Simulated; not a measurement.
Species: BNH6, charge 0, singlet. BNH6 (SMILES B.N).
B3LYP-D3(BJ)/def2-TZVP minimum from the program:
```
N
H 1 1.0159
H 1 1.0159 2 107.96
H 1 1.0159 2 107.96 3 -116.47
B 1 1.6582 2 110.95 3 121.77
H 5 1.2082 1 104.94 2 -60.00
H 5 1.2082 6 113.60 1 -114.06
H 5 1.2082 6 113.60 7 -131.87
```
Charge 0, spin multiplicity 1.

Total energies in cc-pVTZ, 14 correlated electrons, 2 frozen orbitals. UHF or UKS for unpaired electrons; spin-orbit terms are left out. Cores are frozen in correlated methods. No relativity.

```
method    program  energy (Eh)  minus CCSDT(Q) (mEh)
--------  -------  -----------  --------------------
HF        unnamed    -82.65275                411.74
MP2       unnamed    -83.02045                 44.05
CCSD      unnamed    -83.05102                 13.47
CCSD(T)   unnamed    -83.06350                  0.99
CCSDT(Q)  unnamed    -83.06449                  0.00
```

Rough core times of the program's runs on a shared machine: CCSD(T) under 20 s, CCSDT(Q) 40 min.
